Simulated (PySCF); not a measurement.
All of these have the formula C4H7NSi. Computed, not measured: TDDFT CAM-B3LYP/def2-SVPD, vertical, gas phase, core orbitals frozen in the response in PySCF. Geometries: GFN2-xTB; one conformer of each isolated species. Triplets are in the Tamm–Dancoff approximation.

A. `N#CC1C[SiH2]C1`
B. `[H]/N=C\CC#C[SiH3]`
C. `N[SiH]1C=CC=C1`

Lowest singlet levels (six at most, fewer where fewer were computed) with oscillator strengths:

1. 232 nm (f 0.004); 204 nm (f 0.000); 195 nm (f 0.001); 194 nm (f 0.003); 171 nm (f 0.047); 167 nm (f 0.004); T1 4.51 eV
2. 175 nm (f 0.007); 167 nm (f 0.133); 162 nm (f 0.013); 160 nm (f 0.001); 160 nm (f 0.002); 155 nm (f 0.025); T1 6.36 eV
3. 296 nm (f 0.039); 251 nm (f 0.013); 206 nm (f 0.007); 191 nm (f 0.009); 188 nm (f 0.039); 181 nm (f 0.021); T1 2.54 eV

Question: Which spectrum belongs to which structure?

Answer: 1 = B, 2 = A, 3 = C.
- A: S1 at 7.08 eV, HOMO-1→LUMO (86%); Löwdin shares by element: HOMO (one of a set within 0.03 eV) carbon 53% or more, silicon 23%, hydrogen 4% or more (atoms not listed hold the other 19%); LUMO silicon 31%, carbon 21% or more, hydrogen 11% or more (atoms not listed hold the other 37%); HOMO -9.99 and LUMO 0.52 eV; point group Cs.
- B: S1 at 5.35 eV, HOMO→LUMO (48%), HOMO→LUMO+1 (27%), HOMO→LUMO+3 (18%); Löwdin shares by element: HOMO nitrogen 55%, carbon 23% or more, hydrogen 8% or more; LUMO (one of a set within 0.03 eV) carbon 33% or more, nitrogen 18%, silicon 11% (atoms not listed hold the other 38%); HOMO -9.04 and LUMO 0.96 eV.
- C: S1 at 4.19 eV, HOMO→LUMO (97%); Löwdin shares by element: HOMO carbon 86%; LUMO carbon 71% (atoms not listed hold the other 29%); HOMO -7.81 and LUMO -0.42 eV.

Run times: 3 timed runs behind this (TDDFT CAM-B3LYP/def2-SVPD; inputs of 13 atoms) took 22 to 27 s of wall time each, on one thread of Arm Neoverse V1 (where recorded). Some hosts were shared, so the times are rough.
